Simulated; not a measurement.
All-electron atom: the americium ion Am+ in [Xe] 4f14 5d10 5f7.5 6s1.5 6p6 7s1 (fractional occupations, a model configuration).

All-electron calculation, Dirac Kohn-Sham, PBEsol, spin-unpolarised, spherical densities, point nucleus; open shells fill j = l - 1/2 first. Program: a radial shooting solver on a logarithmic mesh with Libxc functionals.

Energy parts (hartree):
part                       energy
total                 -30512.5582
kinetic                38163.6308
electron-nucleus      -79486.8982
Hartree                11311.7595
exchange-correlation    -501.0502

Orbitals (lengths in bohr, moments of r in powers of bohr; <r^-3> diverges for s and p1/2; r(90%) holds 90 % of the orbital's charge):
1s1/2: occ. 2; eigenvalue (hartree) -4604.794; r(90%) 0.0242; <r^2> 0.0002383; small-component weight 1.38e-01
2s1/2: occ. 2; eigenvalue (hartree) -870.6767; r(90%) 0.0852; <r^2> 0.003493; small-component weight 3.27e-02
2p1/2: occ. 2; eigenvalue (hartree) -840.1719; r(90%) 0.0737; <r^2> 0.002392; small-component weight 3.28e-02
2p3/2: occ. 4; eigenvalue (hartree) -674.9173; r(90%) 0.0878; <r^2> 0.003553; <r^-3> 39720; small-component weight 2.73e-02
3s1/2: occ. 2; eigenvalue (hartree) -222.1252; r(90%) 0.207; <r^2> 0.02263; small-component weight 1.13e-02
3p1/2: occ. 2; eigenvalue (hartree) -208.3105; r(90%) 0.199; <r^2> 0.02028; small-component weight 1.12e-02
3p3/2: occ. 4; eigenvalue (hartree) -169.9090; r(90%) 0.226; <r^2> 0.02636; <r^-3> 9989; small-component weight 9.60e-03
3d3/2: occ. 4; eigenvalue (hartree) -148.4127; r(90%) 0.201; <r^2> 0.01970; <r^-3> 1784; small-component weight 9.49e-03
3d5/2: occ. 6; eigenvalue (hartree) -140.7704; r(90%) 0.209; <r^2> 0.02130; <r^-3> 1347; small-component weight 9.10e-03
4s1/2: occ. 2; eigenvalue (hartree) -57.74407; r(90%) 0.435; <r^2> 0.1043; small-component weight 4.14e-03
4p1/2: occ. 2; eigenvalue (hartree) -51.47324; r(90%) 0.437; <r^2> 0.1036; small-component weight 4.03e-03
4p3/2: occ. 4; eigenvalue (hartree) -41.29575; r(90%) 0.489; <r^2> 0.1305; <r^-3> 2683; small-component weight 3.41e-03
4d3/2: occ. 4; eigenvalue (hartree) -31.42805; r(90%) 0.495; <r^2> 0.1287; <r^-3> 452.8; small-component weight 3.20e-03
4d5/2: occ. 6; eigenvalue (hartree) -29.57821; r(90%) 0.510; <r^2> 0.1371; <r^-3> 332.2; small-component weight 3.05e-03
4f5/2: occ. 6; eigenvalue (hartree) -16.58442; r(90%) 0.512; <r^2> 0.1282; <r^-3> 83.69; small-component weight 2.71e-03
4f7/2: occ. 8; eigenvalue (hartree) -16.08908; r(90%) 0.519; <r^2> 0.1323; <r^-3> 77.99; small-component weight 2.65e-03
5s1/2: occ. 2; eigenvalue (hartree) -13.11016; r(90%) 0.884; <r^2> 0.4391; small-component weight 1.37e-03
5p1/2: occ. 2; eigenvalue (hartree) -10.61907; r(90%) 0.924; <r^2> 0.4740; small-component weight 1.27e-03
5p3/2: occ. 4; eigenvalue (hartree) -8.11416; r(90%) 1.04; <r^2> 0.5979; <r^-3> 656.7; small-component weight 1.05e-03
5d3/2: occ. 4; eigenvalue (hartree) -4.49057; r(90%) 1.18; <r^2> 0.7462; <r^-3> 92.76; small-component weight 8.47e-04
5d5/2: occ. 6; eigenvalue (hartree) -4.11906; r(90%) 1.22; <r^2> 0.7993; <r^-3> 66.88; small-component weight 7.98e-04
5f5/2: occ. 6; eigenvalue (hartree) -0.33319; r(90%) 2.20; <r^2> 2.264; <r^-3> 7.526; small-component weight 3.61e-04
5f7/2: occ. 1.5; eigenvalue (hartree) -0.29141; r(90%) 2.32; <r^2> 2.488; <r^-3> 6.710; small-component weight 3.40e-04
6s1/2: occ. 1.5; eigenvalue (hartree) -2.08695; r(90%) 1.98; <r^2> 2.164; small-component weight 3.27e-04
6p1/2: occ. 2; eigenvalue (hartree) -1.36960; r(90%) 2.25; <r^2> 2.740; small-component weight 2.58e-04
6p3/2: occ. 4; eigenvalue (hartree) -0.98120; r(90%) 2.65; <r^2> 3.744; <r^-3> 95.52; small-component weight 1.88e-04
7s1/2: occ. 1; eigenvalue (hartree) -0.33301; r(90%) 5.35; <r^2> 15.36; small-component weight 4.42e-05

The highest occupied level is 5f7/2 at -7.930 eV. The density falls to 0.001 e/bohr^3 at r = 4.54 bohr. Summed over all electrons, <r^2> = 72.90 bohr^2, which gives a Langevin (diamagnetic) susceptibility term of -57.7 x 10^-6 cm^3/mol.

Time and hardware: the run behind this took 0.32 s of wall time on one thread (processor not recorded).
